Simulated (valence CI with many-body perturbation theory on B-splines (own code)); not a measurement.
# Missing levels of Og XLVIII

Method: configuration interaction combined with many-body perturbation theory (CI+MBPT): three valence electrons over a frozen Dirac-Fock core [Xe] 4f14, a basis of 7 s, 7 p, 8 d, 6 f, 4 g, 1 h functions for each j, with the one-electron correlation potential Σ1 (screened to all orders), the two-electron term Σ2, the three-electron term Σ3, Breit, model QED; selected single and double excitations, second order for the rest, scaled by the run's own slope (own B-spline code, finite nucleus).

The last digits are not significant, and no measured levels were compared; by estimate large intervals hold to a few tenths of a per cent, small ones and those within an open d or f shell to about a per cent. Excitations out of the core, of the other parity, are not computed and may begin above about 149 eV (a cautious bound); beyond it only levels of the ground parity were kept, without lifetimes. The start configuration was taken from a lighter ion of the sequence.

| Level | E (eV) |
| --- | --- |
| (5d3/2^3) J=3/2 | 0.00 |
| (5d3/2^2 5d5/2) J=5/2 [a] | 52.98 |
| (5d3/2^2 5d5/2) J=3/2 | ? |
| (5d3/2^2 5d5/2) J=1/2 | 56.80 |
| (5d3/2^2 5d5/2) J=9/2 | 56.81 |
| (5d3/2^2 5d5/2) J=7/2 | 56.95 |
| (5d3/2^2 5d5/2) J=5/2 [b] | 65.39 |
| (5d3/2 5d5/2^2) J=7/2 [a] | ? |
| (5d3/2 5d5/2^2) J=9/2 | 111.14 |
| (5d3/2 5d5/2^2) J=3/2 [a] | ? |
| (5d3/2 5d5/2^2) J=1/2 | 113.50 |
| (5d3/2 5d5/2^2) J=5/2 [a] | 113.53 |
| (5d3/2 5d5/2^2) J=11/2 | 114.51 |
| (5d3/2 5d5/2^2) J=7/2 [b] | ? |
| (5d3/2 5d5/2^2) J=5/2 [b] | 117.40 |
| (5d3/2 5d5/2^2) J=3/2 [b] | 124.50 |
| (5d5/2^3) J=9/2 | ? |
| (5d5/2^3) J=3/2 | ? |
| (5d5/2^3) J=5/2 | 175.12 |

Levels are named by their leading jj configuration (3d3/2^4 stands for four electrons in 3d with j = 3/2), which in mixed levels can hold well under half, so a name can repeat and another be missing. Letters in brackets count levels of one name in rising energy.

Problem. The levels stand in rising order. What does the calculation give for the missing energies?

Solution. (5d3/2^2 5d5/2) J=3/2 54.78; (5d3/2 5d5/2^2) J=7/2 [a] 109.08; (5d3/2 5d5/2^2) J=3/2 [a] 112.42; (5d3/2 5d5/2^2) J=7/2 [b] 117.24; (5d5/2^3) J=9/2 167.25; (5d5/2^3) J=3/2 171.58.

The calculation behind this needed 43 s of wall time on one thread of Intel Xeon at 2.3 GHz. The host was shared with other jobs.
